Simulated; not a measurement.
Values are calculated unless marked as measured or tabulated.
Fractional charge and spin in the 6s shell of radon: the spin-up occupation runs from 0 to 1 and the spin-down occupation from 0 to 1; the fullest corner is Rn+, [Xe] 4f14 5d10 6p(up 2.5, down 2.5) 6s(up 1, down 1). Level of theory: scalar-relativistic Kohn-Sham, PBE, spin-polarised, spherical densities, point nucleus (a radial shooting solver on a logarithmic mesh with Libxc functionals). Energy (eV) minus the two flat planes that join the four corners (they meet along the diagonal where the two added fractions sum to one electron); zero is where a piecewise linear energy would lie.

down \ up,0,0.5,1
0,0.000,-1.377,0.000
0.5,-1.377,0.205,-1.291
1,0.000,-1.291,0.000

Corners above the fullest one (they belong to Rn2+ and the next ion): (up 1, down 0) 35.879 eV, (up 0, down 1) 35.879 eV, (up 0, down 0) 83.259 eV. With half an added electron in each spin the energy lies 0.205 eV from the planes, and with half an added electron in spin up alone -1.377 eV. The planes are only a guide here: the flat-plane condition holds for ground states with one frontier orbital, while this shell lies below other occupied shells, so the corners above the fullest one are inner-hole states and not the ground states of those ions.

Run times: 6 timed runs behind this took 0.42 to 5.5 s of wall time each (median 0.43 s), on one thread (processor not recorded).
